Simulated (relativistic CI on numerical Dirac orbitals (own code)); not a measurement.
Calculated levels, Ds LXV

Method of calculation: Dirac-Coulomb-Breit CI, orbitals from a KLI potential per configuration, model QED (radiative potential, 1s self-energy scaled to tabulated hydrogen-like ionisation energies), unscaled Slater integrals (own radial code, finite nucleus).

Configurations in the expansion (outside the closed core [Ar] 3d10): 4s2 4p6 4d10, 4s2 4p6 4d9 4f, 4s2 4p5 4d10 4f, 4s 4p6 4d10 4f, 4s2 4p6 4d9 5s, 4s2 4p6 4d9 5p, 4s2 4p6 4d9 5d, 4s2 4p5 4d10 5s, 4p6 4d10 4f2, 4p6 4d9 4f3, 4p5 4d10 4f3, 4p6 4d9 4f2 5s, 4p6 4d9 4f2 5p, 4p6 4d9 4f2 5d. Double excitations out of closed p, d and f shells are left out; levels of such configurations are missing from the list, as are those of other unlisted configurations, and high levels can miss mixing partners. These lack a partner that the ground configuration has and come out too high: 4s2 4p5 4d10 5s.

| No. | Configuration | Term | J | E (eV) | % | Next component (%) | Landé g |
| --- | --- | --- | --- | --- | --- | --- | --- |
| 1 | 4s2 4p6 4d10 | 1S | 0 | 0.00 | 100 |  |  |
| 2 | 4s2 4p6 4d9 4f | 3P° | 0 | 366.39 | 100 |  |  |
| 3 | 4s2 4p6 4d9 4f | 3P° | 1 | 373.22 | 66 | 33 3D° | 1.153 |
| 4 | 4s2 4p6 4d9 4f | 3H° | 5 | 378.54 | 53 | 42 1H° | 1.016 |
| 5 | 4s2 4p6 4d9 4f | 3D° | 2 | 380.58 | 53 | 28 3F° | 1.049 |
| 6 | 4s2 4p6 4d9 4f | 3F° | 3 | 385.37 | 55 | 18 3G° | 1.038 |
| 7 | 4s2 4p6 4d9 4f | 3G° | 4 | 386.28 | 50 | 27 1G° | 1.017 |
| 8 | 4s2 4p6 4d9 4f | 3H° | 6 | 417.83 | 100 |  | 1.156 |
| 9 | 4s2 4p6 4d9 4f | 1D° | 2 | 419.97 | 51 | 33 3P° | 1.120 |
| 10 | 4s2 4p6 4d9 4f | 3F° | 4 | 427.12 | 66 | 31 1G° | 1.150 |
| 11 | 4s2 4p6 4d9 4f | 3G° | 5 | 430.14 | 82 | 17 1H° | 1.153 |
| 12 | 4s2 4p6 4d9 4f | 3D° | 3 | 431.35 | 48 | 43 1F° | 1.131 |
| 13 | 4s2 4p6 4d9 4f | 3D° | 1 | 450.00 | 51 | 28 3P° | 0.878 |
| 14 | 4s2 4p6 4d9 4f | 3H° | 4 | 513.13 | 83 | 15 1G° | 0.825 |
| 15 | 4s2 4p6 4d9 4f | 3F° | 2 | 517.34 | 52 | 38 1D° | 0.856 |
| 16 | 4s2 4p6 4d9 4f | 3G° | 3 | 526.39 | 69 | 27 1F° | 0.824 |
| 17 | 4s2 4p6 4d9 4f | 3P° | 2 | 553.00 | 47 | 40 3D° | 1.266 |
| 18 | 4s2 4p6 4d9 4f | 3H° | 5 | 558.57 | 46 | 41 1H° | 1.031 |
| 19 | 4s2 4p6 4d9 4f | 3F° | 3 | 563.96 | 41 | 36 3D° | 1.129 |
| 20 | 4s2 4p6 4d9 4f | 3G° | 4 | 565.84 | 47 | 28 1G° | 1.064 |
| 21 | 4s2 4p6 4d9 4f | 1P° | 1 | 567.28 | 79 | 16 3D° | 0.938 |
| 22 | 4s2 4p5 4d10 4f | 3D | 1 | 861.93 | 100 |  | 0.489 |
| 23 | 4s2 4p5 4d10 4f | 3G | 4 | 869.91 | 54 | 42 1G | 1.025 |
| 24 | 4s2 4p5 4d10 4f | 3D | 2 | 871.62 | 54 | 43 3F | 0.933 |
| 25 | 4s2 4p5 4d10 4f | 3F | 3 | 875.75 | 51 | 23 3G | 0.988 |
| 26 | 4s2 4p5 4d10 4f | 3G | 5 | 908.90 | 100 |  | 1.189 |
| 27 | 4s2 4p5 4d10 4f | 1F | 3 | 914.86 | 44 | 41 3D | 1.130 |
| 28 | 4s2 4p5 4d10 4f | 3F | 4 | 920.56 | 71 | 25 1G | 1.168 |
| 29 | 4s2 4p5 4d10 4f | 1D | 2 | 921.94 | 63 | 25 3D | 0.992 |
| 30 | 4s2 4p6 4d9 5s | 3D | 3 | 1191.14 | 100 |  | 1.322 |
| 31 | 4s2 4p6 4d9 5s | 1D | 2 | 1193.47 | 59 | 41 3D | 1.057 |
| 32 | 4s2 4p6 4d9 5p | 3P° | 2 | 1300.37 | 49 | 35 3D° | 1.283 |
| 33 | 4s2 4p6 4d9 5p | 3F° | 3 | 1301.88 | 45 | 33 1F° | 1.099 |
| 34 | 4s2 4p6 4d9 5s | 3D | 1 | 1328.53 | 100 |  | 0.485 |
| 35 | 4s2 4p6 4d9 5s | 3D | 2 | 1329.92 | 59 | 41 1D | 1.086 |
| 36 | 4s2 4p6 4d9 5p | 3F° | 2 | 1438.00 | 75 | 19 1D° | 0.752 |
| 37 | 4s2 4p6 4d9 5p | 3D° | 1 | 1441.84 | 50 | 33 1P° | 0.826 |
| 38 | 4s2 4p6 4d9 5p | 1D° | 2 | 1626.54 | 46 | 39 3P° | 1.208 |
| 39 | 4s2 4p6 4d9 5p | 3F° | 4 | 1626.55 | 100 |  | 1.240 |
| 40 | 4s2 4p6 4d9 5p | 1P° | 1 | 1626.65 | 57 | 31 3P° | 1.107 |
| 41 | 4s2 4p6 4d9 5p | 3D° | 3 | 1631.81 | 71 | 27 1F° | 1.229 |
| 42 | 4s2 4p5 4d10 4f | 3G | 3 | 1645.05 | 73 | 20 1F | 0.814 |
| 43 | 4s2 4p5 4d10 4f | 3F | 2 | 1656.79 | 44 | 34 1D | 0.877 |
| 44 | 4s2 4p5 4d10 5s | 3P° | 2 | 1682.30 | 96 | 2 4s2 4p6 4d9 5p 1D° | 1.475 |
| 45 | 4s2 4p5 4d10 5s | 1P° | 1 | 1686.38 | 63 | 32 3P° | 1.145 |
| 46 | 4s2 4p5 4d10 4f | 3D | 3 | 1688.63 | 53 | 30 3F | 1.190 |
| 47 | 4s2 4p5 4d10 4f | 3G | 4 | 1691.54 | 41 | 34 1G | 1.072 |
| 48 | 4s2 4p6 4d9 5p | 3P° | 0 | 1760.41 | 100 |  |  |
| 49 | 4s2 4p6 4d9 5p | 3P° | 1 | 1765.29 | 51 | 42 3D° | 1.037 |
| 50 | 4s2 4p6 4d9 5p | 3F° | 3 | 1765.40 | 53 | 40 1F° | 1.057 |
| 51 | 4s2 4p6 4d9 5p | 3D° | 2 | 1768.60 | 53 | 20 1D° | 1.058 |
| 52 | 4s2 4p6 4d9 5d | 3P | 1 | 1784.89 | 48 | 37 3S | 1.533 |
| 53 | 4s2 4p6 4d9 5d | 3G | 4 | 1788.20 | 51 | 40 1G | 1.038 |
| 54 | 4s2 4p6 4d9 5d | 3D | 2 | 1790.03 | 50 | 27 3P | 1.169 |
| 55 | 4s2 4p6 4d9 5d | 3F | 3 | 1792.03 | 49 | 23 1F | 1.076 |
| 56 | 4s2 4p6 4d9 5d | 1P | 1 | 1845.31 | 56 | 26 3S | 1.168 |
| 57 | 4s2 4p6 4d9 5d | 3G | 5 | 1846.58 | 100 |  | 1.191 |
| 58 | 4s2 4p6 4d9 5d | 3D | 3 | 1850.46 | 61 | 36 1F | 1.189 |
| 59 | 4s2 4p6 4d9 5d | 1D | 2 | 1850.98 | 48 | 44 3P | 1.185 |
| 60 | 4s2 4p6 4d9 5d | 3F | 4 | 1852.08 | 80 | 19 1G | 1.192 |
| 61 | 4s2 4p6 4d9 5d | 3P | 0 | 1870.21 | 72 | 28 1S |  |
| 62 | 4s 4p6 4d10 4f | 3F° | 2 | 1879.42 | 100 |  | 0.656 |
| 63 | 4s 4p6 4d10 4f | 3F° | 3 | 1883.21 | 68 | 32 1F° | 1.045 |
| 64 | 4s 4p6 4d10 4f | 3F° | 4 | 1922.27 | 100 |  | 1.239 |
| 65 | 4s2 4p6 4d9 5d | 3G | 3 | 1925.24 | 82 | 16 1F | 0.788 |
| 66 | 4s2 4p6 4d9 5d | 3D | 1 | 1925.26 | 54 | 37 1P | 0.801 |
| 67 | 4s 4p6 4d10 4f | 1F° | 3 | 1929.31 | 68 | 32 3F° | 1.017 |
| 68 | 4s2 4p6 4d9 5d | 3F | 2 | 1930.47 | 66 | 29 1D | 0.791 |
| 69 | 4s2 4p6 4d9 5d | 1S | 0 | 1955.76 | 72 | 28 3P |  |
| 70 | 4s2 4p6 4d9 5d | 3P | 1 | 1982.66 | 51 | 29 3S | 1.463 |

Energies count from the lowest computed level; ° marks odd parity.

The mean weight of the leading LS term, summed over parents, in these 70 levels is 66 %, and that of the leading jj configuration (from the same eigenvectors) 99 %, so jj coupling describes them better and the LS labels are nominal.

At this charge energies of transitions that change n are usually good to better than 1 %, and those within a shell (Δn = 0) to a few per cent.

LS names give the leading component of a level, which can be under half, so a name can repeat, a term be missing and a line seem to break the LS rules.

Time and hardware: the run behind this needed 3.5 s of wall time on one thread of Arm Neoverse N1. The host was shared, so the time is rough.
